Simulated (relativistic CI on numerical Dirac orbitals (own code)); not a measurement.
## Ds¹⁷⁺: q coefficients and field-shift factors

Calculated at this level of theory: Dirac-Coulomb-Breit CI, KLI orbitals optimised for each configuration, derivatives by finite differences, unscaled Slater integrals, QED left out (own radial code, finite nucleus).

Configurations in the expansion (outside the closed core [Rn]): 5f7.

With x = (α/α₀)² − 1 an excitation energy changes as ω = ω₀ + qx; K = 2q/ω₀ is the relative enhancement. Terms are leading LS components, so labels can repeat. The field-shift factor is F = δν/δ⟨r²⟩ for the transition from the lowest level.

Lowest level 5f7 6P°_7/2.

```tsv
Level	ω₀ (cm⁻¹)	q (cm⁻¹)	K	F (GHz/fm²)
5f7 8S°_7/2	30388.6	17910	1.18	12.8
5f7 6D°_5/2	52238.4	24020	0.92	19.3
5f7 4H°_9/2	54258.8	20460	0.754	18.1
5f7 4H°_7/2	60812.8	37350	1.23	26.3
5f7 4K°_17/2	61703.9	22210	0.72	20.2
5f7 6P°_3/2	65700.6	34980	1.06	26.2
5f7 6I°_11/2	66394.6	25750	0.776	22.5
5f7 6I°_13/2	69931.2	25630	0.733	23.1
5f7 6F°_9/2	73251.7	27790	0.759	24.5
5f7 6I°_15/2	75791.0	33470	0.883	27.3
5f7 4D°_7/2	79093.9	43560	1.1	32.1
5f7 6D°_5/2	82296.5	33270	0.809	28.4
5f7 6G°_11/2	84504.9	26790	0.634	26.1
5f7 6H°_13/2	91492.2	26130	0.571	27.1
5f7 6D°_9/2	92074.4	54940	1.19	39.1
5f7 4D°_3/2	92404.8	35610	0.771	31.2
5f7 4G°_7/2	93316.1	36100	0.774	31.5
5f7 6I°_17/2	97731.1	59370	1.21	42
5f7 6P°_5/2	98129.2	59510	1.21	42.1
5f7 6I°_11/2	99897.4	58150	1.16	41.8
5f7 4D°_1/2	100383.8	40200	0.801	34.5
5f7 6D°_7/2	100767.8	57140	1.13	41.6
5f7 6I°_13/2	104006.4	60680	1.17	43.6
```

At this charge energies of transitions that change n are usually good to better than 1 %, and those within a shell (Δn = 0) to a few per cent. Terms inside the open d or f shell come out 10 to 20 % too wide with unscaled integrals.
